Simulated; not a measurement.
`B/C=C/B` + `O=[C](O)[GeH3]` → `BO[C](=O)[GeH3]` + `BC=C` at 298.15 K and 1 bar (ligand exchange at a B–C bond).

Gas-phase electronic energies from the program, PBE0-D4/def2-TZVP geometries. CBS: MP2 limit from def2 TZ/QZ plus the TZ coupled-cluster correction, frozen cores. For Ge outer-core shells are correlated without core-valence functions, which leaves a few kJ/mol of doubt a bond. Scalar relativity is left out up to krypton. Each species was taken in one conformer, which may not be the lowest.

| species | CCSD(T)/CBS energy (Eh) | H − E (kJ/mol) | S (J/(mol·K)) |
| --- | --- | --- | --- |
| `B/C=C/B` | -129.23773 | 210.6 | 302.3 |
| `O=[C](O)[GeH3]` | -2266.90720 | 141.1 | 330.8 |
| `BO[C](=O)[GeH3]` | -2292.31995 | 174.2 | 357.2 |
| `BC=C` | -103.86193 | 178.1 | 264.9 |

H − E and S are ideal-gas, rigid-rotor, harmonic terms from PBE0-D4/def2-TZVP, for one conformer and one mirror image of each species. 1 Eh = 2625.50 kJ/mol, R = 8.31446 J/(mol·K).

Problem. By hand: ΔE, ΔH, ΔS and ΔG.

Solution. ΔE = (-2292.31995) + (-103.86193) − (-129.23773) − (-2266.90720) = -0.03695 Eh = -97.0 kJ/mol. Δ(H − E) = 174.2 + 178.1 − 210.6 − 141.1 = 0.6, so ΔH = -96.4 kJ/mol. ΔS = 357.2 + 264.9 − 302.3 − 330.8 = -11.0 J/(mol·K). ΔG = -96.4 − 298.15 × (-11.0)/1000 = -93.1 kJ/mol.

Problem. By hand: the equilibrium constant, and the temperature at which ΔG would vanish if ΔH and ΔS stayed fixed.

Solution. log₁₀ K = −ΔG/(RT ln 10) = 16.3. ΔG = 0 at ΔH/ΔS = 8764 K, far beyond where these terms or the molecules hold.

The number of gas molecules stays the same, so ΔS is small and ΔH decides. A doubt of 5 kJ/mol in ΔE shifts log₁₀ K by 0.9 here. Other conformers and mirror images would add mixing entropy, several J/(mol·K) or more a flexible species. Modes under 60 cm⁻¹, often nearly free rotors, make the harmonic entropy too high. These are equilibria of isolated gas molecules and say nothing of rates. Largest T1 diagnostic: 0.015 (customary marks: 0.02 for closed shells, 0.045 for open ones).

Wall-clock times of runs on species here (8 to 10 atoms): PBE0-D4/def2-TZVP relaxation (4 runs), 9 s to 2.2 min each; PBE0-D4/def2-TZVP vibrational analysis (4 runs), 58 s to 2.5 min each. They ran on 2 to 4 threads of Arm Neoverse V1 (where recorded). Some hosts were shared, and the program was a development build.
